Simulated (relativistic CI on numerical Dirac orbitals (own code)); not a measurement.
Method of calculation: Dirac-Coulomb-Breit CI, orbitals from a KLI potential per configuration, a model potential for QED, unscaled Slater integrals (own radial code, finite nucleus).

The strongest absorption lines from the ground level of an ion, among the configurations computed and to levels below about 41400 eV (vacuum wavelength in nm, gf): 0.03164 (0.05), 0.03229 (1.2e-06), 0.03261 (0.06), 0.03943 (0.14), 0.04295 (0.00091), 0.04332 (0.27), 0.12521 (0.56), 3.4824 (0.0051).

**Question.** Which ion is it?
A. Hs¹⁰²⁺
B. Hs¹⁰⁴⁺
C. Hs¹⁰⁶⁺
D. Es⁹⁵⁺

**Answer.** B. Hs¹⁰⁴⁺ has 4 electrons and the ground level 2s² ¹S0; the strongest line goes to 2s2p ¹P°1. The pattern of lines fixes the number of electrons, and along that sequence the line energies rise steadily with the charge (about as its square where n changes within one kind of shell, about linearly where n is kept but much faster in heavy ions where fine structure, which grows about as Z⁴, sets the gap, and irregularly where shells cross), which fixes Z. Configurations outside the model, such as inner-shell arrays, can give stronger lines. At this charge energies of transitions that change n are usually good to better than 1 %, and those within a shell (Δn = 0) to a few per cent.

LS names give the leading component of a level, which can be under half, so a name can repeat, a term be missing and a line seem to break the LS rules.

The calculation behind this needed 0.67 s (wall time) on one thread (processor not recorded).
